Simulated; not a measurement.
Computed with an electronic-structure code on PBE0-D4/def2-TZVP structures; ΔE is electronic, products minus reactants. CCSD(T)/CBS is the MP2 limit (def2-TZVPP, def2-QZVPP) plus CCSD(T) − MP2 in def2-TZVPP, frozen cores. This one scheme is used for every species. Functionals use def2-TZVPP. Scalar relativity is left out up to krypton. Each species was taken in one conformer, which may not be the lowest.

`O[SiH2][CH2][ZnH]` + H–F → `[F][ZnH]` + `C[SiH2]O`  (ligand exchange at a Zn–C bond)

`O[SiH2][CH2][ZnH]`:

Cartesian coordinates in Å:
```
O 0.285 -0.463 1.449
Si -0.883 -0.565 0.252
C -0.130 0.398 -1.116
Zn 1.587 0.972 -0.336
H 0.143 -0.892 2.294
H -1.120 -2.004 -0.063
H -2.157 0.004 0.777
H 0.047 -0.203 -2.011
H -0.725 1.269 -1.400
H 2.955 1.485 0.155
```

H–F:

Z-matrix (Å, degrees):
```
F
H 1 0.920
```

`[F][ZnH]`:

Cartesian coordinates in Å:
```
F 1.099 1.128 0.551
Zn -0.053 -0.055 -0.027
H -1.046 -1.073 -0.525
```

`C[SiH2]O`:

Cartesian coordinates in Å:
```
C 0.471 0.900 0.586
Si -0.626 -0.388 -0.193
O 0.100 -1.156 -1.463
H -0.063 1.415 1.391
H 0.780 1.647 -0.149
H 1.370 0.453 1.018
H -1.841 0.240 -0.769
H -1.028 -1.375 0.851
H 0.837 -1.735 -1.271
```

CCSD(T)/CBS gives -0.81 eV.

(1) Another level gave -0.86 eV. Which?
A. PBE0/def2-TZVPP
B. CCSD(T)/def2-TZVPP
C. PBE/def2-TZVPP
D. HF/def2-TZVPP

Largest T1 diagnostic among the species: 0.018.

Answers

(1) C. PBE -0.86, CCSD(T)/def2-TZVPP -0.77, HF/def2-TZVPP -1.10, PBE0 -0.82 eV.

In def2-TZVPP, CCSD(T) changes the Hartree–Fock value by +0.33 eV (the triples alone add +0.05 eV) and MP2 by +0.37 eV. From PBE to PBE0 (25 % exact exchange), in def2-TZVPP and without D4, ΔE moves by +0.04 eV.

Wall times of runs on species here (2 to 10 atoms): PBE0-D4/def2-TZVPP single point (4 runs), 0.15 to 3.8 s each on 2 to 4 threads; CCSD(T)/def2-TZVPP single point (2 runs), 0.25 to 56 s each on 2 threads. They ran on AMD EPYC 7R13 or Arm Neoverse V1 (where recorded). Some hosts were shared, so the times are rough. The program was a development build.
